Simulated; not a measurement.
The numbers below are computed, except where a source is named.
All-electron atom: Pa43+ in [Kr] 4d10 4f2 (the NIST ground configuration). Code: a radial shooting solver on a logarithmic mesh with Libxc functionals. Model: Dirac Kohn-Sham, PBE, spin-unpolarised, spherical densities, finite nucleus; open shells fill j = l - 1/2 first; Fermi nuclear charge, rms radius 5.6995 fm.

Normalised radial functions P(r) = r R(r) (large component), r in bohr:

r,4s1/2,4d5/2,4f7/2
0.001624,0.4029,0.0001,0.0000
0.002064,0.4576,0.0003,0.0000
0.002624,0.5116,0.0006,0.0000
0.003336,0.5597,0.0011,0.0000
0.00424,0.5947,0.0022,0.0000
0.00539,0.6060,0.0042,0.0000
0.006853,0.5803,0.0081,0.0001
0.008711,0.5019,0.0155,0.0002
0.01107,0.3555,0.0292,0.0006
0.01408,0.1321,0.0540,0.0014
0.0179,-0.1616,0.0973,0.0032
0.02275,-0.4909,0.1704,0.0075
0.02916,-0.7888,0.2919,0.0176
0.03706,-0.9178,0.4674,0.0387
0.04712,-0.7626,0.7021,0.0817
0.0599,-0.2596,0.9692,0.1646
0.07614,0.4904,1.1919,0.3130
0.0968,1.1581,1.2347,0.5547
0.1231,1.2781,0.9381,0.9033
0.1564,0.5602,0.2230,1.3280
0.1989,-0.7505,-0.7725,1.7264
0.2528,-1.8814,-1.6566,1.9365
0.3214,-2.1247,-1.9855,1.8144
0.4086,-1.5056,-1.6295,1.3619
0.5194,-0.6846,-0.9234,0.7757
0.6603,-0.1896,-0.3437,0.3117
0.8394,-0.0289,-0.0764,0.0797
1.067,-0.0021,-0.0089,0.0114

4s1/2: eigenvalue -3000.9 eV, 3 radial nodes at r = 0.0158, 0.0654, 0.174 bohr, <r> = 0.309 bohr, 90 % of the charge inside 0.440 bohr. 4d5/2: eigenvalue -2307.0 eV, 1 radial node at r = 0.166 bohr, <r> = 0.331 bohr, 90 % of the charge inside 0.483 bohr. 4f7/2 (empty): eigenvalue -2000.9 eV, 0 radial nodes, <r> = 0.307 bohr, 90 % of the charge inside 0.458 bohr.

The calculation behind this took 0.12 s (wall time) on one thread (processor not recorded).
